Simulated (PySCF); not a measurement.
## GaH2O2F

The system: GaH2O2F, a small molecule; neutral, singlet. The structure, one conformer, was relaxed in the gas phase by PBE0-D3(BJ)/def2-SVP. No frequency run checks that it is a minimum.

SMILES: [OH][Ga]([OH])[F]

```tsv
atom	x (Å)	y (Å)	z (Å)
O1	-0.899	1.433	-0.107
Ga2	-0.075	-0.121	-0.015
O3	1.674	-0.263	-0.176
F4	-1.030	-1.569	0.243
H5	-1.853	1.357	0.008
H6	1.987	-1.172	-0.108
```

Shieldings: GIAO PBE0/pcSseg-2. Shifts are against computed references at the same level: H TMS (σ 31.24 ppm). Core levels by delta-SCF with SCAN, pcX-2 on the ionised atom and pcseg-1 elsewhere, spin-free X2C; from the vacuum level, for chosen atoms.

Task: Give the NMR and core-level values of the distinct atoms.

Result: 
```tsv
atoms	bonded to	σ (ppm)	δ (ppm)	core level (eV)
O1 O3	1 Ga + 1 H	305.2	-	1s 538.85
Ga2	1 F + 2 O	1533.9	-	-
F4	1 Ga	360.6	-	1s 691.43
H5 H6	1 O	29.87	1.37	-
```

Values are those of this one static structure; atoms that internal rotation interchanges would show their mean in an NMR spectrum.

Task: By CAM-B3LYP/def2-SVPD (TDDFT singlets, Tamm-Dancoff triplets, ionisation by delta-SCF), where does absorption start, and what does vertical ionisation take?

Result: The first singlet with intensity lies at 7.02 eV (f 0.063); what lies below it is dark. The lowest singlet lies at 6.43 eV (f 0.000), the strongest of the first 6 at 8.49 eV (f 0.126), the lowest triplet at 6.01 eV; vertical ionisation takes 12.21 eV.

Shieldings and excitations lack spin-orbit coupling, which matters at and next to atoms heavier than Zn.

Run times: 3 timed runs behind this (inputs of 6 atoms) took 11 to 73 s of wall time each, on one thread of Arm Neoverse N1. For example: PBE0/pcSseg-2 NMR shielding, 33 s; TDDFT CAM-B3LYP/def2-SVPD, 73 s. The times give a sense of scale, and aren't a controlled comparison. The hosts were shared with other jobs, which can slow a run.
